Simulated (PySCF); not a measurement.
H$_{8}$N$_{3}$Si$_{3}$, doublet, at a GFN2-xTB geometry; MN15/3-21G (PySCF).

Starting point, a job that works:

Input for PySCF:
```python
from pyscf import gto, scf, dft

mol = gto.Mole()
mol.atom = '''
    N     0.559714   -1.538725    0.042424
    Si    1.743668   -0.372240   -0.451013
    N     1.071728    1.216596   -0.284506
    Si   -0.541134    1.694762    0.097242
    N    -1.521005    0.283211   -0.050360
    Si   -1.122564   -1.341474    0.368121
    H     0.896836   -2.485039    0.094352
    H     2.886627   -0.482523    0.475868
    H     1.716178    1.969625   -0.455302
    H    -1.028462    2.670046   -0.884825
    H    -0.571518    2.245762    1.463569
    H    -2.504276    0.461203   -0.152750
    H    -1.926303   -2.220845   -0.489733
    H    -1.361721   -1.620486    1.795008
'''
mol.basis = '3-21g'
mol.charge = 0
mol.spin = 1
mol.verbose = 3
mol.build()

mf = dft.UKS(mol)
mf.xc = 'mn15'
mf.kernel()
```

It converges to -1030.78527 Eh.

Edit:
```diff
 mol.atom = '''
-    N     0.559714   -1.538725    0.042424
-    Si    1.743668   -0.372240   -0.451013
-    N     1.071728    1.216596   -0.284506
-    Si   -0.541134    1.694762    0.097242
-    N    -1.521005    0.283211   -0.050360
-    Si   -1.122564   -1.341474    0.368121
-    H     0.896836   -2.485039    0.094352
-    H     2.886627   -0.482523    0.475868
-    H     1.716178    1.969625   -0.455302
-    H    -1.028462    2.670046   -0.884825
-    H    -0.571518    2.245762    1.463569
-    H    -2.504276    0.461203   -0.152750
-    H    -1.926303   -2.220845   -0.489733
-    H    -1.361721   -1.620486    1.795008
+N     0.55971367   -1.53872495
+Si    1.74366755   -0.37223987   -0.45101254
+N     1.07172766    1.21659613   -0.28450621
+Si   -0.54113351    1.69476235    0.09724242
+N    -1.52100506    0.28321148   -0.05036014
+Si   -1.12256371   -1.34147403    0.36812104
+H     0.89683550   -2.48503885    0.09435178
+H     2.88662688   -0.48252331    0.47586784
+H     1.71617840    1.96962549   -0.45530209
+H    -1.02846154    2.67004643   -0.88482500
+H    -0.57151753    2.24576177    1.46356901
+H    -2.50427635    0.46120329   -0.15274980
+H    -1.92630298   -2.22084544   -0.48973334
+H    -1.36172079   -1.62048613    1.79500807
 '''
```

Task: What does the program do after this edit?

Result: The z coordinate of atom 1 was lost. The run stops with an error: `ValueError: Zmatrix format error at L1 Si    1.74366755   -0.37223987   -0.45101254`.

Edit:
```diff
 mol.charge = 0
-mol.spin = 1
+mol.spin = 3
 mol.build()
```

Task: Predict the outcome of the edited job.

Result: The spin was typed as 3, another state of the same parity. The run ends without an error, but with the wrong result: -1030.54542 Eh against -1030.78527 Eh for the correct input (150.5 kcal/mol). Signs: electrons (alpha, beta) 37, 34 in place of 36, 35; <S^2> 3.75 in place of 0.75.

Edit:
```diff
 mol.atom = '''
-    N     0.559714   -1.538725    0.042424
-    Si    1.743668   -0.372240   -0.451013
-    N     1.071728    1.216596   -0.284506
-    Si   -0.541134    1.694762    0.097242
-    N    -1.521005    0.283211   -0.050360
-    Si   -1.122564   -1.341474    0.368121
-    H     0.896836   -2.485039    0.094352
-    H     2.886627   -0.482523    0.475868
-    H     1.716178    1.969625   -0.455302
-    H    -1.028462    2.670046   -0.884825
-    H    -0.571518    2.245762    1.463569
-    H    -2.504276    0.461203   -0.152750
-    H    -1.926303   -2.220845   -0.489733
-    H    -1.361721   -1.620486    1.795008
+N     1.05770554   -2.90776874    0.08016897
+Si    3.29505412   -0.70343141   -0.85229018
+N     2.02527176    2.29903349   -0.53763882
+Si   -1.02259413    3.20263669    0.18376154
+N    -2.87428300    0.53519213   -0.09516687
+Si   -2.12133797   -2.53501852    0.69564795
+H     1.69477347   -4.69604284    0.17829902
+H     5.45493423   -0.91183690    0.89925989
+H     3.24310716    3.72205274   -0.86039625
+H    -1.94351064    5.04565649   -1.67207692
+H    -1.08001161    4.24387469    2.76574459
+H    -4.73239644    0.87154791   -0.28865529
+H    -3.64018507   -4.19678965   -0.92546189
+H    -2.57327935   -3.06227497    3.39207364
 '''
```

Task: What does the program do after this edit?

Result: Coordinates in bohr were typed where the program reads ångström. The run ends without an error, but with the wrong result: -1029.22374 Eh against -1030.78527 Eh for the correct input (979.9 kcal/mol). Signs: nuclear repulsion 243.67 Eh in place of 460.46 Eh; <S^2> 8.04 in place of 0.75.

Edit:
```diff
 mf = dft.UKS(mol)
-mf.xc = 'mn15'
+mf.func = 'mn15'
 mf.kernel()
```

Task: What happens when this is run?

Result: The functional was set on a name that is no attribute, so the default LDA ran. The run ends without an error, but with the wrong result: -1027.26815 Eh against -1030.78527 Eh for the correct input (3.52 Eh). Signs: functional in use LDA,VWN in place of mn15.

Edit:
```diff
 mol.charge = 0
-mol.spin = 1
+mol.spin = 2
 mol.build()
```

Task: What happens when this is run?

Result: spin was given the multiplicity 2S+1, but PySCF reads 2S. The run stops with an error: `RuntimeError: Electron number 71 and spin 2 are not consistent`.
